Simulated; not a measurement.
The input:
Input:
```yaml
crystal:
  periodic: [false, false, false]
  atoms:
    - {symbol: C, position_ang: [-1.02555045, 0.51141695, 0.04925011]}
    - {symbol: Cl, position_ang: [0.46670147, -0.16319083, -0.01323040]}
    - {symbol: H, position_ang: [-1.78062225, -0.29425759, -0.07058381]}
basis:
  gaussian:
    orbitals: def2-SVP
hamiltonian:
  xc: r2scan
accuracy: high
```

Q: Predict the number of basis functions from the program with R2SCAN/def2-SVP.

A: 37

Q: What total energy does R2SCAN/def2-SVP give?

A: -498.526625 Ha
